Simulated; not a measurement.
Values are calculated unless marked as measured or tabulated.
The tantalum ion Ta2+, configuration [Xe] 4f14 5d3 (the NIST ground configuration). Level of theory: scalar-relativistic Kohn-Sham, PBE, spin-polarised, spherical densities, finite nucleus; open shells are filled with parallel spins first (spin-orbit coupling, left out, can overturn this in heavy ions); Fermi nuclear charge, rms radius 5.3507 fm (a radial shooting solver on a logarithmic mesh with Libxc functionals).

Normalised radial functions P(r) = r R(r), r in bohr:

```
   r/bohr * 5p down, o 5d up, + 5d down (the largest magnitude, 0.998, reaches the edge; | marks zero, & curves that meet)
  0.00165                             &
 0.002219                             &
  0.00296                             &
 0.003979                             &
 0.005307                             &*
 0.007135                             &*
 0.009517                             & *
  0.01279                             &  *
  0.01707                             &   *
  0.02294                             &    *
   0.0306                             |&    *
  0.04114                             | &    *
  0.05487                             |  & *
  0.07378                             | * &
   0.0984                         *   |     &
   0.1323                    *        |     &
   0.1764                     *       |  &
   0.2372                           & |*
   0.3164                      &      |          *
    0.422                    &        |             *
   0.5674                         &   | *
   0.7567             *               |    &
    1.017  *                          |              &
    1.357    *                        |                   &
    1.824             *               |                   &
    2.433                      *      |              &
    3.272                           * |        &
    4.364                             *   &
    5.867                             *&
```

5p down: eigenvalue -53.889 eV, 3 radial nodes at r = 0.0804, 0.234, 0.583 bohr, <r> = 1.29 bohr, 90 % of the charge inside 1.88 bohr. 5d up: eigenvalue -19.180 eV, 2 radial nodes at r = 0.215, 0.649 bohr, <r> = 1.97 bohr, 90 % of the charge inside 3.05 bohr. 5d down (empty): eigenvalue -16.926 eV, 2 radial nodes at r = 0.215, 0.648 bohr, <r> = 1.98 bohr, 90 % of the charge inside 3.08 bohr.

The run behind this took 0.35 s (wall time) on one thread (processor not recorded).
